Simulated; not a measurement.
The gradient vanishes at this geometry of PtH4 (point group D2d).

```xyz
5

Pt     0.0000     0.0000     0.0000
H     -0.3693     0.0029     1.5565
H      1.3065    -0.0303    -0.9225
H     -0.4295     1.5093    -0.3105
H     -0.5078    -1.4820    -0.3234
```
Charge 0, spin multiplicity 3.

**Question.** Is this stationary point a minimum or a saddle point for PBE0/def2-TZVP with def2 ECPs, unrestricted as run? Give the evidence from the Hessian.

**Answer.** Minimum. Modes (cm⁻¹): 206, 206, 774, 849, 892, 1824 (the lowest ones). At this level the state lies 208.0 kJ/mol above the minimum reached from the same start at multiplicity 1, where the hydrogens pair up into a bis(dihydrogen) complex, Pt(H₂)₂. At this point <S²> = 2.01. Spin–orbit coupling is left out, which matters for heavy atoms.
